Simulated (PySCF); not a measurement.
B(F)2(Cl)(HOMe) (CH₄BClF₂O), SMILES CO.FB(F)Cl (of its parts, which are bonded in the computed structure), neutral, multiplicity 1.

The structure is a stationary point at B3LYP-D3(BJ)/def2-SVP.

Method: ωB97X/def2-TZVP in PySCF.

Estimate the frontier levels, gap, dipole moment and polarisability. (An estimate is asked for; the answer gives what the named calculation found.)


```
Quantity                                                                                                        Value
---------------------------------------------------------------------------------------------  ----------------------
highest occupied level                                                                                      -11.06 eV
lowest empty level                                                                                            2.13 eV
orbital gap                                                                                                  13.19 eV
dipole moment                                                                                                  5.62 D
quadrupole, principal values (traceless, Buckingham form, about the centre of nuclear charge)  -7.46, -1.94, 9.40 D·Å
mean static polarisability                                                                       44.1 bohr³ (6.54 Å³)
polarisability, principal values                                                               38.9, 44.2, 49.2 bohr³
```
